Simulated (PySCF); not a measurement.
Several orderings of computed values.

Species are written as SMILES; each is one conformer at its optimised geometry, gas phase, non-relativistic unless stated; the electronic structure was computed with PySCF and density fitting.

The conformers computed, where there is a choice (atom-mapped SMILES and torsion angles):
- `[BH2:1][PH:2][BH:3][O:4][CH3:5]`: B1–P2–B3–O4 -152°, P2–B3–O4–C5 -178°
- `[CH2:1]=[C:2]1[C:3](=[CH2:4])[C@H:5]([F:6])[C@@H:7]1[O:8][CH3:9]`: C5–C7–O8–C9 79°
- `[CH3:1][CH2:2][O:3][C:4](=[O:5])[O:6][CH3:7]`: C1–C2–O3–C4 -81°, C2–O3–C4–O5 -3°, O3–C4–O6–C7 180°
- `[CH:1]#[C:2][C@@H:3]1[CH2:4][CH2:5][C@:6]1([F:7])[O:8][CH3:9]`: C5–C6–O8–C9 -174°

The conformers of `C=C[C@H]1CCC(F)=CO1`, `O=C1C[C@@H]2C[C@H](F)[C@H]1C2`, `O=C1C[C@@H]2C[C@@H](F)[C@H]1C2` and `C[C@H]1CC=C(F)C(=O)C1` aren't listed.

(1) Rank by lowest triplet excitation (Tamm–Dancoff), lowest first (TDA CAM-B3LYP/def2-SVPD at PBE0-D3(BJ)/def2-SVP geometries).
A. `C=C[C@H]1CCC(F)=CO1`
B. `CCOC(=O)OC`
C. `BPBOC`
D. `C=C1C(=C)[C@H](F)[C@@H]1OC`
E. `C[CH2][GeH3]`
F. `BN=C=S`
G. `O=C1C[C@@H]2C[C@H](F)[C@H]1C2`

(2) By how much do the two ends of that ranking differ?

(3) Rank by vertical ionisation energy, highest first (ΔSCF CAM-B3LYP/def2-SVPD at PBE0-D3(BJ)/def2-SVP geometries).
A. `CCOC(=O)OC`
B. `C=C[C@@H]1OC=C(CC1)F`
C. `O=C1C[C@@H]2C[C@H](F)[C@H]1C2`
D. `BPBOC`
E. `[C@H]1(CC[C@]1(F)OC)C#C`
F. `C[CH2][GeH3]`
G. `O=C1C[C@@H]2C[C@@H](F)[C@H]1C2`

(4) Give the two extremes of that set in kJ/mol.

(5) Rank by lowest singlet excitation, highest first (TDDFT CAM-B3LYP/def2-SVPD at PBE0-D3(BJ)/def2-SVP geometries).
A. `C=C1C(=C)[C@H](F)[C@@H]1OC`
B. `C[CH2][GeH3]`
C. `C[C@H]1CC=C(F)C(=O)C1`
D. `BPBOC`
E. `C=C[C@H]1CCC(F)=CO1`

(6) Give the two extremes of that set as wavelengths.

(7) Rank by smallest rotational constant, highest first (PBE0-D3(BJ)/def2-SVP).
A. `C[CH2][GeH3]`
B. `CCOC(=O)OC`
C. `BPBOC`
D. `C#C[C@@H]1CC[C@]1(F)OC`
E. `C=C1C(=C)[C@H](F)[C@@H]1OC`
F. `[H]B([H])N=C=S`

(8) Give the two extremes of that set in cm⁻¹.

(9) Rank by HOMO–LUMO gap, lowest first (CAM-B3LYP/def2-SVPD at PBE0-D3(BJ)/def2-SVP geometries).
A. `C[CH2][GeH3]`
B. `O(C)C(=O)OCC`
C. `BPBOC`
D. `C#C[C@@H]1CC[C@]1(F)OC`
E. `C=C1C(=C)[C@H](F)[C@@H]1OC`
F. `C[C@H]1CC=C(F)C(=O)C1`
G. `[H]B([H])N=C=S`
H. `C=C[C@H]1CCC(F)=CO1`

(10) Give the two extremes of that set in kcal/mol.

(11) Rank by static isotropic polarisability, lowest first (CAM-B3LYP/def2-SVPD at PBE0-D3(BJ)/def2-SVP geometries).
A. `C=C[C@H]1CCC(F)=CO1`
B. `O=C1C[C@@H]2C[C@H](F)[C@H]1C2`
C. `C[CH2][GeH3]`
D. `C=C1C(=C)[C@H](F)[C@@H]1OC`
E. `COBPB`
F. `CCOC(=O)OC`

(12) By how much do the two ends of that ranking differ?

Answers

(1) D (2.82 eV), F (3.28 eV), C (3.50 eV), G (3.79 eV), A (4.08 eV), B (6.70 eV), E (7.35 eV).

(2) By 4.53 eV, between `C[CH2][GeH3]` and `C=C1C(=C)[C@H](F)[C@@H]1OC`.

(3) A (10.97 eV), F (10.51 eV), E (9.70 eV), G (9.54 eV), C (9.36 eV), D (9.00 eV), B (8.41 eV).

(4) `C=C[C@H]1CCC(F)=CO1`: 812 kJ/mol; `CCOC(=O)OC`: 1058 kJ/mol.

(5) B (7.68 eV), E (5.82 eV), A (5.20 eV), D (4.98 eV), C (3.94 eV).

(6) `C[C@H]1CC=C(F)C(=O)C1`: 314 nm; `C[CH2][GeH3]`: 162 nm.

(7) A (3.280 GHz), F (2.580 GHz), C (1.472 GHz), B (1.403 GHz), D (1.144 GHz), E (0.980 GHz).

(8) `C=C1C(=C)[C@H](F)[C@@H]1OC`: 0.0327 cm⁻¹; `C[CH2][GeH3]`: 0.1094 cm⁻¹.

(9) G (7.27 eV), E (7.67 eV), C (7.86 eV), F (8.37 eV), H (8.59 eV), D (10.27 eV), A (10.68 eV), B (11.20 eV).

(10) `[H]B([H])N=C=S`: 168 kcal/mol; `CCOC(=O)OC`: 258 kcal/mol.

(11) C (58.7 au), F (61.1 au), B (77.2 au), E (79.6 au), A (84.6 au), D (91.4 au).

(12) By 32.7 au, between `C=C1C(=C)[C@H](F)[C@@H]1OC` and `C[CH2][GeH3]`.

Wall-clock times with 6 to 18 atoms in the input: PBE0-D3(BJ)/def2-SVP geometry optimisation (6 runs), 6.1 s to 2 min each; TDDFT CAM-B3LYP/def2-SVPD (10 runs), 4.5 s to 5.2 min each. They ran on one thread of Arm Neoverse V1 (where recorded). This isn't a like-for-like benchmark. Some hosts were shared with other jobs.
